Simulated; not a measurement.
Values are calculated unless marked as measured or tabulated.
All-electron atom: Pa2+ in [Rn] 5f2 6d1 (the NIST ground configuration).

Code: a radial shooting solver on a logarithmic mesh with Libxc functionals. Model: Dirac Kohn-Sham, PBE, spin-unpolarised, spherical densities, point nucleus; open shells are shared between the two j in proportion to 2j + 1; speed of light set to 116.481 atomic units (0.85 times the physical value, a model run).

Energy parts (eV):
part                       energy
total                  -779425.38
kinetic                1087888.34
electron-nucleus      -2136946.88
Hartree                 283140.77
exchange-correlation    -13507.61

Orbitals (lengths in bohr, moments of r in powers of bohr; <r^-3> diverges for s and p1/2):
orbital,occ.,eigenvalue (eV),<r^-3>,small-component weight
1s1/2,2,-121572.3,-,1.85e-01
2s1/2,2,-23481.07,-,4.46e-02
2p1/2,2,-22570.13,-,4.47e-02
2p3/2,4,-16624.67,37160,3.46e-02
3s1/2,2,-5909.489,-,1.51e-02
3p1/2,2,-5516.637,-,1.50e-02
3p3/2,4,-4141.100,9504,1.21e-02
3d3/2,4,-3580.201,1671,1.19e-02
3d5/2,6,-3343.150,1164,1.13e-02
4s1/2,2,-1513.857,-,5.50e-03
4p1/2,2,-1340.704,-,5.35e-03
4p3/2,4,-982.0318,2512,4.21e-03
4d3/2,4,-730.6914,416.3,3.91e-03
4d5/2,6,-674.9877,279.1,3.67e-03
4f5/2,6,-351.9666,67.10,3.19e-03
4f7/2,8,-338.2097,61.34,3.09e-03
5s1/2,2,-346.2588,-,1.75e-03
5p1/2,2,-279.7420,-,1.61e-03
5p3/2,4,-196.3226,579.3,1.22e-03
5d3/2,4,-108.6077,78.10,9.54e-04
5d5/2,6,-98.3939,51.31,8.82e-04
5f5/2,0.857143,-13.5902,4.514,3.32e-04
5f7/2,1.14286,-12.7328,3.922,3.08e-04
6s1/2,2,-66.1069,-,4.34e-04
6p1/2,2,-46.7803,-,3.47e-04
6p3/2,4,-32.9493,90.62,2.35e-04
6d3/2,0.4,-14.2759,6.710,1.09e-04
6d5/2,0.6,-13.4169,4.282,9.77e-05

The highest occupied level is 5f7/2 at -12.733 eV. The density falls to 0.001 e/bohr^3 at r = 4.17 bohr.

Run on one thread of a shared host, so times are rough (Arm Neoverse N1): 0.32 s of CPU time, 0.32 s wall, 15 iterations on 2587 mesh points.
